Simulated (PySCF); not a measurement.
A side-by-side comparison of computed properties.

First species: C4H9FO3Si.
Structure used (GFN2-xTB), in Å, numbered top down from 1:
```xyz
18
C4H9FO3Si angstrom
C      3.5694   -0.4648    0.4548
O      2.3945    0.3029    0.4962
C      1.2517   -0.4194    0.1021
C      0.0457    0.5090    0.1851
C     -1.2272   -0.1816   -0.2182
O     -1.3204   -1.3258   -0.5698
O     -2.2817    0.6262   -0.1464
Si    -3.8313    0.2039   -0.5160
F     -4.5429    1.6034   -0.2179
H      4.3778    0.1893    0.7745
H      3.7721   -0.8294   -0.5598
H      3.5057   -1.3270    1.1300
H      1.1002   -1.2896    0.7587
H      1.3670   -0.7937   -0.9266
H      0.1948    1.3763   -0.4618
H     -0.0651    0.8867    1.2038
H     -4.3462   -0.7635    0.4298
H     -3.9728   -0.0699   -1.9303
```

Second species: C7H13NOSi.
InChI=1S/C7H13NOSi/c1-8(2)6-4-5-7(9-6)10-3/h4-5H,10H2,1-3H3

Levels: PBE0/pcSseg-1 for HOMO energy, LUMO energy and HOMO–LUMO gap. Geometries: GFN2-xTB. All species are isolated and taken at one optimised geometry, non-relativistic unless stated. Electronic properties by PySCF.

Dipoles, sizes and rotational constants follow the conformer. The torsions of the flexible species, by atom-mapped SMILES:
- `[CH3:1][SiH2:2][c:3]1[cH:4][cH:5][c:6]([N:7]([CH3:8])[CH3:9])[o:10]1`: C1–Si2–C3–C4 5°, C5–C6–N7–C8 166°

The conformers of `COCCC(=O)O[SiH2]F` aren't listed.

```json
{"property": "HOMO energy", "column X": "-7.56 eV", "column Y": "-5.28 eV"}
{"property": "LUMO energy", "column X": "-0.18 eV", "column Y": "0.40 eV"}
{"property": "HOMO–LUMO gap", "column X": "7.38 eV", "column Y": "5.68 eV"}
```

Problem. Which column belongs to which species?

Solution. Column X is the first species and column Y the second. The first has 18 atoms and 80 electrons, the second 23 and 84.

Problem. How does each property change from the first species to the second?

Solution. HOMO energy +2.28 eV; LUMO energy +0.58 eV; HOMO–LUMO gap -1.70 eV.

Of two timed runs behind this (PBE0/pcSseg-1 NMR shielding; inputs of 18 to 23 atoms), the shorter needed 61 s of wall time and the longer 81 s, on one thread of Arm Neoverse N1 or Arm Neoverse V1. The hosts were shared, so the times are rough.
